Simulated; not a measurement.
Single points on NbCpOF2 (C₅H₅F₂NbO).

```yaml
crystal:
  periodic: [false, false, false]
  atoms:
    - {symbol: Nb, position_ang: [0.050644, 0.005797, -1.384073]}
    - {symbol: C, position_ang: [-1.198793, -0.088287, 0.845289]}
    - {symbol: C, position_ang: [-0.452863, 1.110063, 0.803430]}
    - {symbol: C, position_ang: [0.926108, 0.773789, 0.735608]}
    - {symbol: C, position_ang: [1.028928, -0.639937, 0.730823]}
    - {symbol: C, position_ang: [-0.286630, -1.169510, 0.782104]}
    - {symbol: H, position_ang: [-2.285517, -0.168162, 0.856473]}
    - {symbol: H, position_ang: [-0.862602, 2.119444, 0.789258]}
    - {symbol: H, position_ang: [1.759796, 1.473411, 0.682195]}
    - {symbol: H, position_ang: [1.953949, -1.211811, 0.668591]}
    - {symbol: H, position_ang: [-0.549232, -2.226641, 0.755044]}
    - {symbol: O, position_ang: [1.585483, 0.007494, -2.104213]}
    - {symbol: F, position_ang: [-0.835563, 1.512702, -2.076818]}
    - {symbol: F, position_ang: [-0.833729, -1.498362, -2.083712]}
basis:
  gaussian: {orbitals: def2-TZVPD, initial_orbitals: start.molden}
hamiltonian: {xc: pbe, dispersion: d4}
scf: {omitted_lower_state_checks: [starts]}
output: {orbitals: {seedname: orbitals}}
```

The file start.molden holds the orbitals of an earlier run on this structure, at another level or in another basis.

```sh
$ dft run in.yaml --threads 2 --pin off --events-out ev --progress --plain --max-ram 32768MiB --backend cuda --devices 0, --max-vram 18GiB
```

It prints (some lines left out):

```
Functional definition: PBE
2021 factors; their error is unknown
mean field evaluation 1: about -14295.8170 eV, gradient 1.5e1 eV
mean field evaluation 2: about -14296.1562 eV, gradient 3.4e-1 eV
mean field evaluation 4: about -14296.1081 eV, gradient 1.3e-3 eV
mean field -14296.10813283 eV, -525.3722836314 hartree, gradient 1.3e-5 eV, S^2 0.000000; 0 other end points of the search recorded, 0 dependent functions left out
reference -14296.10820489 eV, -525.3722862797 hartree; 37, 37 occupied and 353, 353 virtual orbitals, 2021 factors
Total energy: -14296.51571503 eV, -525.3872620009 hartree
Checks for a lower state left out: starts
```

Run time 7 s (2 threads of AMD EPYC 7R13 on a shared host and a share (18 GiB) of an NVIDIA H100 80GB HBM3), peak host memory 0.88 GiB.

Geometry: PBE0-D4/def2-SVP.

In the def2 sets Nb takes a core potential; there is no spin–orbit coupling.
